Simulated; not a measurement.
Results of a calculation; reference values are marked as such.
All-electron atom: Rn II in [Hg] 6p5 (the NIST ground configuration). Code: a radial shooting solver on a logarithmic mesh with Libxc functionals. Model: scalar-relativistic Kohn-Sham, PBE, spin-unpolarised, spherical densities, point nucleus.

Unscreened Slater integrals over Kohn-Sham orbitals (cm^-1). Empty in this configuration: 7s.

\begin{tabular}{lr}
integral & value \\ \hline
F0(6p,6p) & 84297 \\
F2(6p,6p) & 45751 \\
F0(6p,6s) & 93373 \\
G1(6p,6s) & 57335 \\
F0(6p,5d) & 104030 \\
F2(6p,5d) & 32742 \\
G1(6p,5d) & 10919 \\
G3(6p,5d) & 9789.0 \\
F0(6p,5p) & 106450 \\
F2(6p,5p) & 26325 \\
G0(6p,5p) & 4378.2 \\
G2(6p,5p) & 5974.4 \\
F0(6p,7s) & 49978 \\
G1(6p,7s) & 5790.5 \\
F0(6s,6s) & 107570 \\
F0(6s,5d) & 127420 \\
G2(6s,5d) & 23988 \\
F0(6s,5p) & 131820 \\
G1(6s,5p) & 10624 \\
F0(6s,7s) & 51420 \\
G0(6s,7s) & 2269.0 \\
F0(5d,5d) & 183920 \\
F2(5d,5d) & 97105 \\
F4(5d,5d) & 65523 \\
F0(5d,5p) & 201480 \\
F2(5d,5p) & 103910 \\
G1(5d,5p) & 128200 \\
G3(5d,5p) & 80375 \\
F0(5d,7s) & 53535 \\
G2(5d,7s) & 2053.0 \\
F0(5p,5p) & 226440 \\
F2(5p,5p) & 122360 \\
F0(5p,7s) & 54065 \\
G1(5p,7s) & 1150.2 \\
F0(7s,7s) & 41048 \\
\end{tabular}

Derived for the open shells (J is the average intra-shell exchange parameter used in DFT+U). 6p: J = F2/5 = 9150 cm^-1.

Run time: the run behind this took 0.19 s on one thread (processor not recorded).
